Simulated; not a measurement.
The numbers below are computed, except where a source is named.
These are the eigenvalues of the occupied orbitals of an atom or ion with whole-number occupations (hartree). Level of theory: scalar-relativistic Kohn-Sham, PBE, spin-polarised, spherical densities, finite nucleus; Fermi nuclear charge, rms radius of each element as measured or else 0.836 A^(1/3) + 0.57 fm (a radial shooting solver on a logarithmic mesh with Libxc functionals).

orbital  eigenvalue
1s up     -7417.321
1s down   -7417.319
2s up     -1523.988
2s down   -1523.987
2p up     -1129.680
2p down   -1129.679
3s up     -410.5235
3s down   -410.5227
3p up     -305.6183
3p down   -305.6175
3d up     -244.3081
3d down   -244.3074
4s up     -118.5731
4s down   -118.5720
4p up     -84.66283
4p down   -84.66163
4d up     -61.35766
4d down   -61.35639
4f up     -40.05402
4f down   -40.05282
5s up     -31.55457
5s down   -31.55280
5p up     -20.22209
5p down   -20.22023
5d up     -11.67729
5d down   -11.67476
6s up      -6.25029
6s down    -6.24592
5f up      -3.90063
5f down    -3.89735
6p up      -3.13233
6p down    -3.12559
6d up      -0.91259
6d down    -0.88534
7s up      -0.83923
7p up      -0.33249
6f up      -0.01721

Which element is it, and in what charge state? The configuration may be excited. Open shells, if any, are filled with parallel spins first.

Answer. Z = 114, flerovium, charge 0: Fl in [Rn] 5f14 6d10 7s1 7p2 6f1. The list shows which subshells hold electrons but not how many an open one holds; the 1s level, -7417.3 hartree, gives Z - s = 121.8 by -(Z - s)^2/2, which with screening and relativity narrows Z to a few neighbours, and the depths of the outer levels then fix element, charge and occupations together.

Run time: the calculation behind this needed 0.85 s (wall time) on one thread (processor not recorded).
